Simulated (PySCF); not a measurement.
**C3H9NO2Si3: full NMR table**

| Quantity | Value |
| --- | --- |
| Formula | C3H9NO2Si3 |
| SMILES | O=C(O)C#C[SiH2]N([SiH3])[SiH3] |
| Point group of the computed structure | C1 |
| Degrees of unsaturation | 3 |
| Carbon signals | 3 |
| Proton signals | 3 |

Bonds (- single, = double, # triple, : aromatic): O1=C2, C2-O3, C2-C4, C4#C5, C5-Si6, Si6-N7, N7-Si8, N7-Si9. O3 carries H10; Si6 carries H11, H12; Si8 carries H13, H14, H15; Si9 carries H16, H17, H18.

Method: GFN2-xTB geometry, NMR shieldings at PBE0/pcSseg-1/GIAO, in PySCF 2.14.0 with density-fitted response routines (fast rotation and ring inversion assumed for equivalent nuclei, one computed conformer, relativity neglected, no solvent).

Chemical shifts δ = σref − σ; TMS for 1H, 13C, 29Si; 15N vs NH3; 17O vs H2O, all at this level.

```tsv
carbon	δC, type	δH (multiplicity)	HMBC from (2–3 bonds)	span of the C tensor (ppm)
C2	157.8, C	–	–	159
C4	103.9, C	–	H11/H12	275
C5	96.4, C	–	H11/H12	247
```

Other nuclei:
| atoms | nucleus | environment | δ (ppm) | σ (ppm) |
| --- | --- | --- | --- | --- |
| H10 | 1H | hydrogen on an acid hydroxyl oxygen | 6.43 | 25.28 |
| H11/H12 | 1H | hydrogen on a silicon bonded to C, N | 5.14 | 26.58 |
| H13/H14/H15/H16/H17/H18 | 1H | hydrogen on a silicon bonded to N | 4.89 | 26.82 |
| Si8/Si9 | 29Si | silicon bonded to N, 3 H | -44.7 | 393.9 |
| Si6 | 29Si | silicon bonded to C, N, 2 H | -50.5 | 399.7 |
| N7 | 15N | nitrogen bonded to 3 Si | -2.8 | 270.5 |
| O1 | 17O | carbonyl oxygen | 466.7 | -130.7 |
| O3 | 17O | acid hydroxyl oxygen | 218.9 | 117.1 |

1. Carbon types of the structure: 3 × C, leaving 9 H on heteroatoms.
2. δC 157.8: carboxylic acid carbon; it is a carbonyl in resonance with an O or N lone pair, the region of acids, esters and amides.
3. δC 103.9, 96.4: alkyne carbon; sp carbons lie upfield of alkene carbons because the cylindrical π system leaves one tensor component strongly shielded.
4. δH 6.43: hydrogen on an acid hydroxyl oxygen; exchangeable, gas-phase position.
5. δH 5.14: hydrogen on a silicon bonded to C, N.
6. δH 4.89: hydrogen on a silicon bonded to N.

Exchangeable OH/NH protons stand at their gas-phase positions; hydrogen bonding in a real sample shifts them, mostly to higher δ. Shifts are as computed. Against solution values, carbons near 30 ppm lie about +3 ppm off and those near 130 ppm about +5 ppm. Of 1309 compounds with measured shifts, 239 miss one by over three times the rms of a fit or turn the order of signals round; such compounds aren't used in these exercises. In solution the two oxygens of a carboxylic acid exchange roles by proton transfer and give one 17O line. Hydrogen bonding in solution shields acid and N–H amide carbonyl oxygens by tens of ppm. Hydrogen bonding in solution deshields acid and N–H amide carbonyl carbons by as much as 10 ppm beyond these values. Unscaled 17O shifts of doubly bonded oxygen tend to come out too high, by tens of ppm or more. Experimental scales use liquid or dissolved standards, which lie at an offset from isolated NH3 (liquid NH3: subtract about 20 ppm) and H2O (liquid H2O: subtract about 36 ppm). Multiplicities follow the n + 1 count of equivalent neighbours, as no J values were calculated; m marks all less simple cases, F and P coupling included.

Time and hardware: the PBE0/pcSseg-1 NMR shielding run behind this (18 atoms in its input) took 84 s on one thread of Arm Neoverse N1, with a peak memory of 0.97 GiB. The host was shared, so the time is rough.
